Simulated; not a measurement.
`B[N]([GeH3])CC` → `B[N](C)[GeH3]` + `[CH2]` (triplet) at 600 K and 1 bar (formal loss of a carbene).

Isolated molecules relaxed with PBE0-D4/def2-TZVP; ΔE leaves out vibrations. CCSD(T)/CBS adds triple-zeta CCSD(T) − MP2 to the extrapolated MP2 energy (def2 sets, frozen cores). This one scheme is used for every species. Triplets are unrestricted, without spin–orbit coupling. For Ge outer-core shells are correlated without core-valence functions, which leaves a few kJ/mol of doubt a bond. Scalar relativity is left out up to krypton. Each species was taken in one conformer, which may not be the lowest.

| species | CCSD(T)/CBS energy (Eh) | H − E (kJ/mol) | S (J/(mol·K)) |
| --- | --- | --- | --- |
| `B[N]([GeH3])CC` | -2237.76001 | 384.5 | 479.7 |
| `B[N](C)[GeH3]` | -2198.49616 | 297.1 | 428.1 |
| `[CH2]` (triplet) | -39.09499 | 66.5 | 220.8 |

H − E and S are ideal-gas, rigid-rotor, harmonic terms from PBE0-D4/def2-TZVP, for one conformer and one mirror image of each species, with the whole ground term of open shells counted as degenerate. 1 Eh = 2625.50 kJ/mol, R = 8.31446 J/(mol·K).

Q: By hand: ΔE, ΔH, ΔS and ΔG.

A: ΔE = (-2198.49616) + (-39.09499) − (-2237.76001) = 0.16886 Eh = 443.3 kJ/mol. Δ(H − E) = 297.1 + 66.5 − 384.5 = -20.9, so ΔH = 422.4 kJ/mol. ΔS = 428.1 + 220.8 − 479.7 = 169.2 J/(mol·K). ΔG = 422.4 − 600 × (169.2)/1000 = 320.9 kJ/mol.

Q: By hand: the equilibrium constant, and the temperature at which ΔG would vanish if ΔH and ΔS stayed fixed.

A: log₁₀ K = −ΔG/(RT ln 10) = -27.9. ΔG = 0 at ΔH/ΔS = 2496 K.

The number of gas molecules changes by +1, which sets the sign of ΔS. A doubt of 5 kJ/mol in ΔE shifts log₁₀ K by 0.4 here. Other conformers and mirror images would add mixing entropy, several J/(mol·K) or more a flexible species. Modes under 60 cm⁻¹, often nearly free rotors, make the harmonic entropy too high. A triplet takes part, so the spin changes. These are equilibria of isolated gas molecules and say nothing of rates. Largest T1 diagnostic: 0.013 (customary marks: 0.02 for closed shells, 0.045 for open ones).

Wall-clock times of runs on species here (3 to 15 atoms): PBE0-D4/def2-TZVP relaxation (3 runs), 2.4 to 23 s each on 2 threads, plus one NVIDIA H100 GPU for 2 of the runs; PBE0-D4/def2-TZVP vibrational analysis (3 runs), 1.9 s to 2.6 min each on 2 threads, plus one NVIDIA H100 GPU for 2 of the runs. The processor was AMD EPYC 7R13. The hosts and some GPUs were shared, so the times are rough. The program was a development build.
